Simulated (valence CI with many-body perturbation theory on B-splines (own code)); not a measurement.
**Energy levels of Rn LXXIII**

Level of theory: relativistic CI+MBPT: four valence electrons over a frozen Dirac-Fock core [Ne], radial functions for each j: 11 s, 11 p, 10 d, 8 f, 5 g, 2 h, with the one-electron correlation potential Σ1, the two-electron term Σ2, the three-electron term Σ3, Breit, model QED; selected CI, second order for the rest, scaled by the run's own slope (own B-spline code, finite nucleus).

The last digits are not significant, and no measured levels were compared; by estimate large intervals hold to a few tenths of a per cent, small ones and those within an open d or f shell to about a per cent. Among the levels kept, up to 590 cm⁻¹ of a level comes from second order outside the variational space, and about a tenth of that is noise between levels of different J, which matters for small intervals.

Levels 46 to 90 of 164, with energies above the lowest level, (3s^2 3p1/2^2) J=0. "Leading %" is the weight of the configuration and term that name the level; weights of strongly mixed levels are sums over their largest components and can fall short. In the jj column 3d3/2^4 stands for four electrons in 3d with j = 3/2. Lifetimes count E1, E2, E3, M1 and M2 decay at the calculated energies, and are blank where another channel may lead or the interval is too uncertain; long ones can be off by a factor of two.

```tsv
No.	Configuration	Term	J	E (× 10³ cm⁻¹)	Leading %	g	Lifetime	Leading jj
46	3s2.3d2	3F	2	16744	44	0.845	38.9 fs	3s^2 3d3/2^2 (62 %)
47	3s.3p2.3d	5D	4	16834	46	1.373	25.1 ps	3s 3p1/2 3p3/2 3d5/2 (99 %)
48	3s2.3d2	3P	0	16991	44		35.2 fs	3s^2 3d3/2^2 (68 %)
49	3s.3p2.3d	3P	2	17040	34	1.346	647 fs	3s 3p1/2 3p3/2 3d5/2 (97 %)
50	3s.3p2.3d	3G	5	17058	62	1.255	31.0 ps	3s 3p1/2 3p3/2 3d5/2 (100 %)
51	3s.3p2.3d	3F	3	17130	40	1.294	1.05 ps	3s 3p1/2 3p3/2 3d5/2 (98 %)
52	3s.3p2.3d	3D	3	17234	62	1.279	632 fs	3s 3p1/2 3p3/2 3d5/2 (97 %)
53	3s.3p2.3d	3P	1	17248	35	1.160	962 fs	3s 3p1/2 3p3/2 3d5/2 (97 %)
54	3s.3p2.3d	3F	4	17272	42	1.167	1.06 ps	3s 3p1/2 3p3/2 3d5/2 (95 %)
55	3s.3p2.3d	1D	2	17308	34	1.109	371 fs	3s 3p1/2 3p3/2 3d5/2 (94 %)
56	3s.3p2.3d	3D	3	17377	35	1.183	153 fs	3s 3p1/2 3p3/2 3d5/2 (89 %)
57	3s.3p2.3d	3F	4	17405	48	1.145	240 fs	3s 3p1/2 3p3/2 3d5/2 (88 %)
58	3s.3p2.3d	3D	1	17429	36	0.969	354 fs	3s 3p1/2 3p3/2 3d5/2 (90 %)
59	3s.3p2.3d	3S	1	17550	26	1.287	454 fs	3s 3p1/2 3p3/2 3d5/2 (91 %)
60	3s.3p2.3d	1F	3	17560	36	1.093	159 fs	3s 3p1/2 3p3/2 3d5/2 (84 %)
61	3s.3p2.3d	3D	2	17562	17	1.168	316 fs	3s 3p1/2 3p3/2 3d5/2 (78 %)
62	3s.3p2.3d	3P	0	17576	50		378 fs	3s 3p1/2 3p3/2 3d5/2 (91 %)
63	3s.3p.3d2	5G°	2	17639	17	0.859	1.37 ps	3p1/2^2 3p3/2 3d3/2 (54 %)
64	3s.3p2.3d	3D	2	17652	33	1.164	92.7 fs	3s 3p1/2 3p3/2 3d5/2 (97 %)
65	3p3.3d	3P°	0	17786	50		522 fs	3p1/2^2 3p3/2 3d3/2 (78 %)
66	3p3.3d	3F°	3	17842	20	1.032	360 fs	3p1/2^2 3p3/2 3d3/2 (73 %)
67	3p3.3d	3D°	1	17850	32	1.049	301 fs	3p1/2^2 3p3/2 3d3/2 (88 %)
68	3s.3p.3d2	5G°	2	17861	38	0.679	250 fs	3s 3p1/2 3d3/2^2 (66 %)
69	3s2.3d2	3F	3	17943	72	1.070	65.1 fs	3s^2 3d3/2 3d5/2 (72 %)
70	3s.3p.3d2	5G°	3	18013	19	0.999	158 fs	3s 3p1/2 3d3/2^2 (74 %)
71	3s2.3d2	1G	4	18035	63	1.057	82.0 fs	3s^2 3d3/2 3d5/2 (85 %)
72	3s2.3d2	3P	2	18043	38	1.161	63.2 fs	3s^2 3d3/2 3d5/2 (76 %)
73	3s2.3d2	3P	1	18086	80	1.469	65.6 fs	3s^2 3d3/2 3d5/2 (80 %)
74	3s.3p.3d2	5D°	0	18298	40		77.1 fs	3s 3p1/2 3d3/2^2 (78 %)
75	3s.3p.3d2	3D°	1	18315	39	0.577	73.6 fs	3s 3p1/2 3d3/2^2 (96 %)
76	3s.3p.3d2	3P°	1	18382	29	1.288	89.0 fs	3s 3p1/2 3d3/2^2 (91 %)
77	3s.3p.3d2	3D°	2	18403	27	1.126	55.0 fs	3s 3p1/2 3d3/2^2 (86 %)
78	3p3.3d	3F°	4	19104	40	1.213	374 fs	3p1/2^2 3p3/2 3d5/2 (81 %)
79	3s.3p.3d2	5G°	3	19154	26	1.109	1.41 ps	3s 3p1/2 3d3/2 3d5/2 (86 %)
80	3p3.3d	3D°	2	19156	17	1.221	478 fs	3p1/2^2 3p3/2 3d5/2 (55 %)
81	3s2.3d2	3F	4	19181	72	1.172	785 fs	3s^2 3d5/2^2 (96 %)
82	3s.3p.3d2	5D°	1	19259	35	1.737	1.19 ps	3s 3p1/2 3d3/2 3d5/2 (94 %)
83	3s.3p.3d2	5G°	4	19272	38	1.115	1.47 ps	3s 3p1/2 3d3/2 3d5/2 (94 %)
84	3s2.3d2	1D	2	19279	46	1.195	687 fs	3s^2 3d5/2^2 (97 %)
85	3s.3p.3d2	5D°	2	19288	18	1.209	403 fs	3s 3p1/2 3d3/2 3d5/2 (65 %)
86	3p3.3d	3D°	3	19363	21	1.188	343 fs	3p1/2^2 3p3/2 3d5/2 (65 %)
87	3s.3p.3d2	3G°	3	19451	42	0.993	772 fs	3s 3p1/2 3d3/2 3d5/2 (98 %)
88	3s.3p.3d2	3G°	5	19463	34	1.108	1.65 ps	3s 3p1/2 3d3/2 3d5/2 (99 %)
89	3p3.3d	3P°	1	19478	21	1.170	373 fs	3p1/2^2 3p3/2 3d5/2 (75 %)
90	3s.3p.3d2	3H°	4	19489	48	0.930	781 fs	3s 3p1/2 3d3/2 3d5/2 (96 %)
```

Cost: a run of the calculation behind this took 90 s on one thread of Arm Neoverse V2. The host was shared, so the time is rough.
